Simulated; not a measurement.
Kinetic energies: the exact non-interacting value of the Kohn-Sham orbitals and orbital-free approximations, in hartree. Species: Cm+ [Rn] 5f7 7s2; Rh4+ [Kr] 4d5; P [Ne] 3s2 3p3; Li+ [He]. All-electron calculation, non-relativistic Kohn-Sham, exchange-only PBE, spin-polarised, spherical densities, point nucleus. Program: a radial shooting solver on a logarithmic mesh with Libxc functionals. Every spin shell is full or empty, so the densities are truly spherical. Functionals are evaluated on that one density, not self-consistently.

\begin{tabular}{lrrrr}
functional & Cm+ & Rh4+ & P & Li+ \\ \hline
exact & 28390.9 & 4681.71 & 340.592 & 7.21268 \\
Thomas-Fermi & 27159 & 4426.3 & 315.46 & 6.4872 \\
von Weizsacker & 9452.3 & 2018.1 & 210.89 & 7.2127 \\
TF + vW & 36612 & 6444.4 & 526.35 & 13.700 \\
TF + vW/5 & 29050 & 4829.9 & 357.64 & 7.9298 \\
Perdew 92 & 28212 & 4650.9 & 338.94 & 7.2902 \\
Thakkar & 28160 & 4657.5 & 340.58 & 7.2813 \\
Pearson & 28172 & 4637.6 & 335.14 & 6.9370 \\
PG1 & 31677 & 5420.9 & 427.29 & 11.018 \\
DePristo-Kress & 28337 & 4678.8 & 340.82 & 7.2808 \\
Ernzerhof & 28263 & 4664.6 & 341.10 & 7.5387 \\
\end{tabular}

Time and hardware: 4 timed runs behind this needed 0.1 to 0.49 s of wall time each, on one thread (processor not recorded).
